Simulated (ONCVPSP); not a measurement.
## copper (Cu): ONCV pseudisation with PBE, scalar-relativistic reference atom.

Input for ONCVPSP 4.0.1:

```
# ATOM AND REFERENCE CONFIGURATION
# atsym  z   nc   nv     iexc    psfile
  Cu 29.00    3    4        4      upf
#
#   n    l    f
    1    0    2.00
    2    0    2.00
    2    1    6.00
    3    0    2.00
    3    1    6.00
    3    2   10.00
    4    0    1.00
#
# PSEUDOPOTENTIAL AND OPTIMIZATION
# lmax
    3
#
#   l,   rc,      ep,       ncon, nbas, qcut
    0    1.30    0.00    4    9    9.40
    1    1.05    0.00    4    7   15.00
    2    1.45    0.00    3    7    9.30
    3    1.05    0.13    4    8   10.20
#
# LOCAL POTENTIAL
# lloc, lpopt,  rc(5),   dvloc0
    3    5    1.05    0.00
#
# VANDERBILT-KLEINMAN-BYLANDER PROJECTORs
# l, nproj, debl
    0    2    2.20
    1    1    0.40
    2    2    1.40
    3    0    0.80
#
# MODEL CORE CHARGE
# icmod, fcfact, rcfact
    0    0.00    0.00
#
# LOG DERIVATIVE ANALYSIS
# epsh1, epsh2, depsh
   -6.00    5.00    0.04
#
# OUTPUT GRID
# rlmax, drl
    6.00    0.01
#
# TEST CONFIGURATIONS
# ncnf
    4
# nvcnf
#   n    l    f
    4
    3    0    2.00
    3    1    6.00
    3    2   10.00
    4    0    0.00
#
    4
    3    0    2.00
    3    1    6.00
    3    2    9.00
    4    0    0.00
#
    4
    3    0    2.00
    3    1    6.00
    3    2    8.00
    4    0    0.00
#
    5
    3    0    2.00
    3    1    6.00
    3    2    9.00
    4    0    1.00
    4    1    1.00
#
```

Command:

```bash
oncvpsp.x < Cu.dat > Cu.out
```

Output (shortened: citation, most of the input echo, consistency checks and plot data are left out):

```
ONCVPSP  (Optimized Norm-Conservinng Vanderbilt PSeudopotential)
scalar-relativistic version 4.0.1

#   n    l    f        energy (Ha)
    1    0    2.00    -3.2527452E+02
    2    0    2.00    -3.9045224E+01
    2    1    6.00    -3.3698282E+01
    3    0    2.00    -4.2152924E+00
    3    1    6.00    -2.6512387E+00
    3    2   10.00    -1.8516466E-01
    4    0    1.00    -1.6941097E-01

Reference configufation results
  iterations    31
  all-electron total energy (Ha)   -1.65484922D+03

Begin loop to  construct optimized pseudo wave functions
and semi-local pseudopoentials for all angular momenta

Calculating optimized projector #   1

 for l=   0

    Fraction of norm inside rc  0.968939
    Optimizing pswf for qcut=   9.41 a_B^-1,  ecut=  44.23 Ha
    Residual kinetic energy error=  1.46D-06 Ha

    Energy error per electron        Cutoff
         Ha          eV             Ha
         0.01000     0.27211       12.33
         0.00100     0.02721       24.81
         0.00010     0.00272       33.75
         0.00001     0.00027       39.36

Calculating optimized projector #   2

 for l=   0

    Fraction of norm inside rc  0.041929
    Optimizing pswf for qcut=   9.41 a_B^-1,  ecut=  44.23 Ha
    Residual kinetic energy error=  1.77D-06 Ha

    Energy error per electron        Cutoff
         Ha          eV             Ha
         0.01000     0.27211        8.63
         0.00100     0.02721       14.09
         0.00010     0.00272       32.11
         0.00001     0.00027       39.17

Calculating optimized projector #   1

 for l=   1

    Fraction of norm inside rc  0.847228
    Optimizing pswf for qcut=  15.01 a_B^-1,  ecut= 112.65 Ha
    Residual kinetic energy error=  6.34D-08 Ha

    Energy error per electron        Cutoff
         Ha          eV             Ha
         0.01000     0.27211       36.94
         0.00100     0.02721       46.99
         0.00010     0.00272       55.94
         0.00001     0.00027       63.72

   Wellstate for l =  2  n =  4
     eigenvalue =   1.2148
     asymptotic potential =   1.7148
     half-point radius =  2.7022

Calculating optimized projector #   1

 for l=   2

    Fraction of norm inside rc  0.801105
    Optimizing pswf for qcut=   9.31 a_B^-1,  ecut=  43.34 Ha
    Residual kinetic energy error=  1.17D-04 Ha

    Energy error per electron        Cutoff
         Ha          eV             Ha
         0.01000     0.27211       33.16
         0.00100     0.02721       38.35
         0.00010     0.00272       44.99

Calculating optimized projector #   2

 for l=   2

    Fraction of norm inside rc  0.138040
    Optimizing pswf for qcut=   9.31 a_B^-1,  ecut=  43.34 Ha
    Residual kinetic energy error=  2.23D-04 Ha

    Energy error per electron        Cutoff
         Ha          eV             Ha
         0.01000     0.27211       33.50
         0.00100     0.02721       39.70
         0.00010     0.00272       52.39
         0.00001     0.00027      114.31

   Wellstate for l =  3  n =  4
     eigenvalue =   0.1300
     asymptotic potential =   0.6300
     half-point radius = 21.6740

Calculating optimized projector #   1

 for l=   3

    Fraction of norm inside rc  0.000001
    Optimizing pswf for qcut=  10.19 a_B^-1,  ecut=  51.94 Ha
    Residual kinetic energy error=  7.70D-10 Ha

    Energy error per electron        Cutoff
         Ha          eV             Ha
         0.01000     0.27211        0.21
         0.00100     0.02721        0.39
         0.00010     0.00272        0.83
         0.00001     0.00027        2.04

Construct Vanderbilt / Kleinmman-Bylander projectors

B matrix Hermiticity error, ll=   0
   1   2    4.1711E-04

  Orthonormal projector coefficients  1.3284E+01  5.9677E+00

B matrix Hermiticity error, ll=   2
   1   2    1.9235E-04

  Orthonormal projector coefficients -5.4724E+00 -3.1828E+00

Pseudoatom total energy -188.649873

Diagnostic tests using Vanderbilt-Kleinman-Bylander pseudopotentials
  1 or more projectors used as specified by nproj input data

   l    rcore       rmatch      e in        delta e   norm test  slope test

   0   1.3049077   1.3445275  -4.2152924   0.0000077   1.0002510   1.0002256
   0   1.3049077   1.3445275  -0.1694110   0.0000038   1.0000356   1.0000278

   1   1.0520890   1.0840327  -2.6512387  -0.0000201   0.9999897   1.0000117

   2   1.4532604   1.4973846  -0.1851647  -0.0001039   1.0000360   0.9998819
   2   1.4532604   1.4973846   1.2148353  -0.0000329   1.0003440   1.0003440

   3   1.0520890   1.0840327   0.1300000   0.0000560   1.0000022   1.0000022

 Testing for bound ghosts
   n   l    E NL Schr. Eq   E Basis Diag.   E Cutoff

   1   0       -4.215285       -4.214673    206.10
   2   0       -0.169407       -0.029169    206.10

   2   1       -2.651259       -2.643780    140.23

   3   2       -0.185269       -0.180383    122.33

 Testing for highly-localized positive-energy ghosts
       l    <radius>/rc     E Basis Diag.   E Cutoff

Test configuration 0

   n   l     f        eae           eps        diff
   1   0  2.0000 -325.27451999
   2   0  2.0000  -39.04522397
   2   1  6.0000  -33.69828223
   3   0  2.0000   -4.21529237   -4.21528469    7.68D-06
   3   1  6.0000   -2.65123870   -2.65125876   -2.01D-05
   3   2 10.0000   -0.18516466   -0.18526855   -1.04D-04
   4   0  1.0000   -0.16941097   -0.16940719    3.78D-06

    Total energies and differences
      AE_ref= -1.65484922D+03  AE_tst= -1.65484922D+03  dif=  0.00D+00
      PS_ref= -1.88649873D+02  PS_tst= -1.88649873D+02  dif=  3.41D-13
      PSP excitation error= -3.41D-13

Test configuration 1

   n   l     f        eae           eps        diff
   1   0  2.0000 -325.59186900
   2   0  2.0000  -39.35290449
   2   1  6.0000  -34.00678728
   3   0  2.0000   -4.53200588   -4.53207845   -7.26D-05
   3   1  6.0000   -2.96913099   -2.96883808    2.93D-04
   3   2 10.0000   -0.50194273   -0.50268340   -7.41D-04

    Total energies and differences
      AE_ref= -1.65484922D+03  AE_tst= -1.65454971D+03  dif=  3.00D-01
      PS_ref= -1.88649873D+02  PS_tst= -1.88350659D+02  dif=  2.99D-01
      PSP excitation error=  2.99D-04

Test configuration 2

   n   l     f        eae           eps        diff
   1   0  2.0000 -326.21755518
   2   0  2.0000  -39.99094519
   2   1  6.0000  -34.64342349
   3   0  2.0000   -5.15541721   -5.15443803    9.79D-04
   3   1  6.0000   -3.58743895   -3.58690835    5.31D-04
   3   2  9.0000   -1.08881248   -1.08728276    1.53D-03

    Total energies and differences
      AE_ref= -1.65484922D+03  AE_tst= -1.65376575D+03  dif=  1.08D+00
      PS_ref= -1.88649873D+02  PS_tst= -1.87566511D+02  dif=  1.08D+00
      PSP excitation error=  1.07D-04

Test configuration 3

psatom: WARNING lschvkbb convergence error n,l,iter=   3   2   3
ea(ii),et,emin,emax -1.852685E-01 -2.037954E-01 -2.037954E-01 -2.037954E-01
run_config: WARNING for fully non-local PS atom, stg. 1
 WARNING no output for configuration 4

Test configuration 4

   n   l     f        eae           eps        diff
   1   0  2.0000 -325.54362791
   2   0  2.0000  -39.33152064
   2   1  6.0000  -33.98272063
   3   0  2.0000   -4.48747822   -4.48370237    3.78D-03
   3   1  6.0000   -2.91886881   -2.91627546    2.59D-03
   3   2  9.0000   -0.42582113   -0.42161823    4.20D-03
   4   0  1.0000   -0.26246924   -0.26251657   -4.73D-05
   4   1  1.0000   -0.07749911   -0.07788813   -3.89D-04

    Total energies and differences
      AE_ref= -1.65484922D+03  AE_tst= -1.65459886D+03  dif=  2.50D-01
      PS_ref= -1.88649873D+02  PS_tst= -1.88401369D+02  dif=  2.49D-01
      PSP excitation error=  1.86D-03
```

The run took about 3.8 s on one core of a shared server CPU.
